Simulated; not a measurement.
Reactions of `[F][Hf]([F])([Cl])[I]`.

Calculated with an electronic-structure code (gas phase, PBE0-D4/def2-TZVP geometries, no zero-point term in ΔE). CCSD(T)/CBS adds triple-zeta CCSD(T) − MP2 to the extrapolated MP2 energy (def2 sets, frozen cores). This one scheme is used for every species. Functionals use def2-TZVPP. def2 core potentials past Kr. For Br, Hf, I outer-core shells are correlated without core-valence functions, which leaves a few kJ/mol of doubt a bond. Scalar relativity is left out up to krypton. One conformer a species, not always the lowest.

| reaction | CCSD/CBS(def2) (kJ/mol) | PBE-D4 (kJ/mol) | CCSD(T)/def2-SVP (kJ/mol) | CCSD(T)/CBS(def2) (kJ/mol) |
| --- | --- | --- | --- | --- |
| `[F][Hf]([F])([Cl])[I]` + HBr → `[F][Hf]([F])([Cl])[Br]` + HI | -13 | -12 | -17 | -11 |
| `[F][Hf]([F])([Cl])[I]` + `CNC` → `C[N](C)[Hf]([F])([Cl])[I]` + H–F | 84 | 90 | 87 | 78 |
| `[F][Hf]([F])([Cl])[I]` + H₂S → `[F][Hf]([F])([SH])[Cl]` + HI | 58 | 50 | 52 | 58 |
| `[F][Hf]([F])([Cl])[I]` + CH₄ → `[CH3][Hf]([F])([F])[Cl]` + HI | 186 | 183 | 184 | 188 |
| `[F][Hf]([F])([Cl])[I]` + HCl → `[F][Hf]([F])([Cl])[Cl]` + HI | -12 | -13 | -23 | -10 |
| `[F][Hf]([F])([Cl])[I]` + HI → `[F][Hf]([F])([I])[I]` + HCl | 11 | 13 | 23 | 9 |
| `[F][Hf]([F])([Cl])[I]` + NH₃ → `[NH2][Hf]([F])([F])[Cl]` + HI | 77 | 75 | 59 | 79 |
| `[F][Hf]([F])([Cl])[I]` + H–F → `[F][Hf]([F])([F])[Cl]` + HI | -27 | -35 | -55 | -24 |
| `[F][Hf]([F])([Cl])[I]` + H–F → `[F][Hf]([F])([F])[I]` + HCl | -15 | -22 | -33 | -13 |

Largest T1 diagnostic: 0.016, for `[F][Hf]([F])([F])[Cl]`.

Wall times of runs on species here (2 to 13 atoms): PBE-D4/def2-TZVPP single point (18 runs), 0.2 to 11 s each on 2 to 4 threads, plus one NVIDIA H100 GPU for one of the runs; PBE0-D4/def2-TZVP vibrational analysis (18 runs), 1.2 s to 4.3 min each on 2 to 4 threads, plus one NVIDIA H100 GPU for 3 of the runs. They ran on various AMD EPYC, Arm Neoverse and Intel Xeon processors (where recorded). Some hosts and some GPUs were shared with other jobs. The program was a development build.
